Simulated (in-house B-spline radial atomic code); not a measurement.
The outermost shell (largest non-relativistic mean radius) with and without relativity; Dirac values are averaged over j. Computed with a radial B-spline atomic code at the basis-set limit: non-relativistic Hartree-Fock and Dirac-Hartree-Fock, averages of the configuration (point nuclei without relativity, finite nuclei with it).

```json
{"ion": "Mg2+", "configuration": "[He] 2s2 2p6", "outermost shell": "2s", "radius non-relativistic (bohr)": "0.69036", "radius Dirac (bohr)": "0.68867", "radius change (%)": "-0.24558", "level non-relativistic (eV)": "-121.987", "level Dirac (eV)": "-122.36", "spin-orbit splitting (eV)": "-"}
{"ion": "Co2+", "configuration": "[Ar] 3d7", "outermost shell": "3d", "radius non-relativistic (bohr)": "0.99706", "radius Dirac (bohr)": "1.0016", "radius change (%)": "0.45555", "level non-relativistic (eV)": "-36.562", "level Dirac (eV)": "-36.295", "spin-orbit splitting (eV)": "0.21386"}
{"ion": "Se2+", "configuration": "[Ar] 3d10 4s2 4p2", "outermost shell": "4p", "radius non-relativistic (bohr)": "2.0139", "radius Dirac (bohr)": "2.0054", "radius change (%)": "-0.42343", "level non-relativistic (eV)": "-30.512", "level Dirac (eV)": "-30.56", "spin-orbit splitting (eV)": "0.49565"}
{"ion": "Rh2+", "configuration": "[Kr] 4d7", "outermost shell": "4d", "radius non-relativistic (bohr)": "1.4199", "radius Dirac (bohr)": "1.4325", "radius change (%)": "0.8817", "level non-relativistic (eV)": "-32.686", "level Dirac (eV)": "-32.188", "spin-orbit splitting (eV)": "0.46307"}
{"ion": "In2+", "configuration": "[Kr] 4d10 5s1", "outermost shell": "5s", "radius non-relativistic (bohr)": "2.5123", "radius Dirac (bohr)": "2.4198", "radius change (%)": "-3.6847", "level non-relativistic (eV)": "-25.657", "level Dirac (eV)": "-26.755", "spin-orbit splitting (eV)": "-"}
{"ion": "Ta2+", "configuration": "[Xe] 4f14 5d3", "outermost shell": "5d", "radius non-relativistic (bohr)": "1.9326", "radius Dirac (bohr)": "1.9787", "radius change (%)": "2.3848", "level non-relativistic (eV)": "-23.882", "level Dirac (eV)": "-22.975", "spin-orbit splitting (eV)": "0.56005"}
{"ion": "Fr2+", "configuration": "[Xe] 4f14 5d10 6s2 6p5", "outermost shell": "6p", "radius non-relativistic (bohr)": "2.2234", "radius Dirac (bohr)": "2.1466", "radius change (%)": "-3.4554", "level non-relativistic (eV)": "-30.891", "level Dirac (eV)": "-31.722", "spin-orbit splitting (eV)": "5.5314"}
{"ion": "Ra2+", "configuration": "[Xe] 4f14 5d10 6s2 6p6", "outermost shell": "6p", "radius non-relativistic (bohr)": "2.1315", "radius Dirac (bohr)": "2.0576", "radius change (%)": "-3.469", "level non-relativistic (eV)": "-32.964", "level Dirac (eV)": "-33.892", "spin-orbit splitting (eV)": "6.4354"}
{"ion": "Cm2+", "configuration": "[Rn] 5f8", "outermost shell": "6p", "radius non-relativistic (bohr)": "1.8231", "radius Dirac (bohr)": "1.6931", "radius change (%)": "-7.1346", "level non-relativistic (eV)": "-39.478", "level Dirac (eV)": "-44.039", "spin-orbit splitting (eV)": "12.64"}
{"ion": "Md2+", "configuration": "[Rn] 5f13", "outermost shell": "6p", "radius non-relativistic (bohr)": "1.7093", "radius Dirac (bohr)": "1.5607", "radius change (%)": "-8.6896", "level non-relativistic (eV)": "-42.025", "level Dirac (eV)": "-48.396", "spin-orbit splitting (eV)": "17.47"}
```

Timing: 20 timed runs behind this took 0.02 to 2.3 s of wall time each (median 0.46 s), on one thread (processor not recorded).
